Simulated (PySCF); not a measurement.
Al(Cl)2(Me)(OH2) (CH₅AlCl₂O), SMILES O.[CH3][Al]([Cl])[Cl] (of its parts, which are bonded in the computed structure), neutral, multiplicity 1. Atoms are numbered in the order given.

```xyz
10

Al     0.0806    -0.3701     0.0000
Cl     0.4314     0.7466    -1.7925
Cl     0.4314     0.7466     1.7925
C      0.3609    -2.2844     0.0000
H     -0.0775    -2.7610    -0.8925
H     -0.0775    -2.7610     0.8925
H      1.4386    -2.5198     0.0000
O     -1.8784     0.0080     0.0000
H     -2.0675     0.5558     0.7810
H     -2.0675     0.5558    -0.7810
```

Geometry: ωB97X-D3(BJ)/def2-SVP. The structure was generated by enumeration; whether it is a known compound was not checked.

Two levels are set side by side: PBE/pcSseg-1 (PySCF) and PBE0/pcSseg-1 (PySCF). GIAO shifts against H2O (¹⁷O), HCl (³⁵Cl), TMS (¹H), TMS (¹³C) at the same level; non-relativistic, no solvent, atoms listed together averaged. Without spin–orbit terms, shifts of atoms bonded to Cl or Br come out too high at both levels. Differences are taken from unrounded values.

```tsv
quantity	PBE0
δ(³⁵Cl) of Cl2, Cl3 (ppm)	2.8
δ(¹³C) of C4 (ppm)	-9.2
δ(¹⁷O) of O8 (ppm)	70.3
δ(¹H) of H9, H10 (ppm)	3.73
```

Question: What does PBE give, and how far is it from PBE0? (Estimate from the structure and the level; the computed values follow.)

Answer: 
| quantity | PBE | PBE minus PBE0 |
|---|---|---|
| δ(³⁵Cl) of Cl2, Cl3 (ppm) | 21.4 | 18.6 |
| δ(¹³C) of C4 (ppm) | -9.3 | -0.2 |
| δ(¹⁷O) of O8 (ppm) | 77.7 | 7.4 |
| δ(¹H) of H9, H10 (ppm) | 3.40 | -0.34 |

Rough cost on one machine, each run with all the roots and properties that it gave: PBE0 against PBE within a factor of 2.
